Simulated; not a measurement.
Total energies of (CuMe)2 ring (C₂H₆Cu₂) from the program at PBE-D4/def2-TZVP, gas phase (1 Eh = 27.2114 eV = 2625.5 kJ/mol). The reference geometry is relaxed at PBE0-D4/def2-SVP.

```tsv
state	geometry	energy (Eh)
charge 0 singlet	reference	-3360.28001
charge 1 doublet	reference	-3360.02135
free Cu atom (doublet)	–	-1640.24447
free C atom (triplet)	–	-37.79597
free H atom (doublet)	–	-0.49962
```

Work out the vertical ionisation energy to the doublet.

E(charge 1 doublet) − E(charge 0 singlet) = -3360.02135 − (-3360.28001) = 0.25866 Eh = 7.04 eV. For comparison, −ε of the highest occupied level is 4.08 eV at this level, 2.96 eV less.

What is the binding energy per atom against free atoms?

Atoms: 2 × (-1640.24447) + 2 × (-37.79597) + 6 × (-0.49962) = -3359.07860 Eh. Binding: -3359.07860 − (-3360.28001) = 1.20141 Eh = 32.69 eV, or 3.27 eV for each of 10 atoms (no zero-point energy, no counterpoise term).

Of two timed runs behind this (PBE-D4/def2-TZVP single point; inputs of 10 atoms), the shorter needed 2.3 s of wall time and the longer 3.9 s, on 4 threads of Arm Neoverse V2. The hosts were shared, and the program was a development build.
